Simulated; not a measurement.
`[OH][GeH2][CH2][GeH2][OH]`, charge 0, multiplicity 1.

Task: Give a relaxed structure at PBE0-D4/def2-TZVP. (Estimate.)

Result: Computed: 
Cartesian coordinates in Å:
```
O -0.191 -0.835 1.677
Ge -0.042 0.914 1.275
C 0.574 0.899 -0.561
Ge -0.218 -0.565 -1.600
O 0.257 -2.107 -0.863
H -0.573 -1.010 2.539
H 0.947 1.554 2.271
H -1.435 1.561 1.425
H 1.660 0.788 -0.580
H 0.323 1.856 -1.027
H -1.755 -0.407 -1.612
H 0.335 -0.603 -3.033
H 0.117 -2.046 0.092
```
This is one stationary point; other conformers may exist.

Wall time of a run on this molecule (13 atoms): PBE0-D4/def2-TZVP relaxation, 41 s. It ran on one NVIDIA H100 GPU, with 2 threads of AMD EPYC 7R13. The host and GPU were shared, so the time is rough. The program was a development build.
